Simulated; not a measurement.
Task: Ionisation ladder of bohrium, from Bh I to Bh X. Each ion is in the ground configuration listed by NIST, and IE = E(next ion) - E(this ion). Method: Dirac Kohn-Sham, LDA (Slater exchange, Perdew-Wang correlation), spin-unpolarised, spherical densities, finite nucleus; open shells fill j = l - 1/2 first; Fermi nuclear charge, rms radius 5.97 fm (estimated from 0.836 A^(1/3) + 0.57 fm); computed with a radial shooting solver on a logarithmic mesh with Libxc functionals.

| species | configuration | IE, Delta-SCF (eV) | -e(HOMO) (eV) | HOMO | <r> HOMO (bohr) |
|---|---|---|---|---|---|
| Bh I | [Rn] 5f14 6d5 7s2 | ? | 3.648 | 6d5/2 | 2.35 |
| Bh II | [Rn] 5f14 6d4 7s2 | 18.792 | 13.861 | 6d3/2 | 1.99 |
| Bh III | [Rn] 5f14 6d4 7s1 | 26.915 | 22.557 | 6d3/2 | 1.92 |
| Bh IV | [Rn] 5f14 6d4 | 37.633 | 31.880 | 6d3/2 | 1.86 |
| Bh V | [Rn] 5f14 6d3 | ? | 43.523 | 6d3/2 | 1.78 |
| Bh VI | [Rn] 5f14 6d2 | 62.388 | 55.919 | 6d3/2 | 1.71 |
| Bh VII | [Rn] 5f14 6d1 | ? | 68.956 | 6d3/2 | 1.65 |
| Bh VIII | [Rn] 5f14 | ? | 120.28 | 5f7/2 | 0.829 |
| Bh IX | [Rn] 5f13 | 155.01 | 139.52 | 6p3/2 | 1.29 |
| Bh X | [Rn] 5f12 | 179.22 | 158.75 | 6p3/2 | 1.26 |

Estimate the withheld Delta-SCF values.

Result: Bh I: 7.716 eV (NIST 7.7); Bh V: 49.664 eV (NIST 49.0); Bh VII: 75.706 eV (NIST 74.9); Bh VIII: 131.65 eV (NIST 134).

Beside tabulated values, note that spin-unpolarised runs miss the spin-polarisation part of the exchange energy of open shells.

Run times: 11 timed runs behind this needed 0.23 to 5.5 s of wall time each (median 0.27 s), on one thread (processor not recorded).
